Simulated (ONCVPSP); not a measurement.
# californium (Cf), ONCV: configuration errors across variants

* Element: Cf
* Generator: ONCVPSP 4.0.1
* Type: optimised norm-conserving Vanderbilt (ONCV)
* Functional: LDA (Perdew-Wang 92)
* Relativity: scalar-relativistic
* Frozen core: [Xe] 4f14 5d10
* Valence charge: 20
* Reference configuration: 5f9 6s2 6p6 6d1 7s2
* Partial waves: 6s+7s: rc 2.25 bohr, ncon 5, nbas 9, qcut 6.6 1/bohr, 2 projectors; 6p: rc 1.55 bohr, ncon 4, nbas 7, qcut 4.3 1/bohr, 2 projectors, debl 0.6 Ha; 6d: rc 3.85 bohr, ncon 5, nbas 9, qcut 4.8 1/bohr, 2 projectors, debl 1 Ha; 5f: rc 1.60 bohr, ncon 3, nbas 8, qcut 12.2 1/bohr, 1 projector
* Local potential: polynomial inside 1.55 bohr (lpopt 3, dvloc0 3 Ha)
* Core correction: Teter function fitted to the true core (icmod 2), fcfact 0.65

In the p channel the program set the typed energies aside and used -1.002, 0.250 Ha.

All-electron excitation energies from the reference (eV): (1) 5f10 6s2 6p6 6d0 7s2 -4.911; (2) 5f10 6s2 6p6 6d0 7s1 1.946; (3) 5f10 6s2 6p6 6d0 7s0 14.534; (4) 5f10 6s2 6p5 6d0 7s2 24.402.

1 further variants failed, have other tests or another functional or relativity, and are left out.

Errors AE − PS in meV (a dash: test not solved or not reliable):

| change | (1) | (2) | (3) | (4) | bound ghosts | GHOST(+) flags above zero |
| --- | --- | --- | --- | --- | --- | --- |
| base | -105 | -106 | -106 | -182 | none | none |
| all radii but the core radius scaled by about 0.95 (s 2.14, p 1.48, d 3.66, f 1.52 bohr); local potential polynomial inside 1.48 bohr (lpopt 3, dvloc0 3 Ha) | -102 | -106 | -109 | -195 | none | s, p |
| p: rc 2.1 | -79 | -82 | -85 | -84 | none | none |
| d: rc 3.5 | -96 | -98 | -99 | -181 | none | none |
| d: debl 2.9 | -105 | -106 | -106 | -182 | none | none |
| s: qcut 6.7; p: qcut 4.4; d: qcut 4.9; f: qcut 12.4 | -106 | -108 | -109 | -187 | none | none |
| s: nproj 4 | -105 | -107 | -106 | -183 | none | s |
| local potential polynomial inside 1.50 bohr (lpopt 4, dvloc0 0 Ha) | -96 | -97 | -97 | -174 | none | s |
| f: ncon 5, nbas 10 | -112 | -115 | -116 | -199 | none | none |
| s: nbas 10 | -104 | -105 | -104 | -182 | none | none |
| p: qcut 4.2 | -105 | -106 | -106 | -181 | none | none |

Task: Give the same row for: local potential polynomial inside 1.55 bohr (lpopt 3, dvloc0 6 Ha).

Result: -112, -113, -113, -188; bound ghosts: none; GHOST(+) flags above zero: p.

Time and hardware: 11 timed runs behind this took 5.9 to 7 s of wall time each (median 6 s), on one thread (processor not recorded).
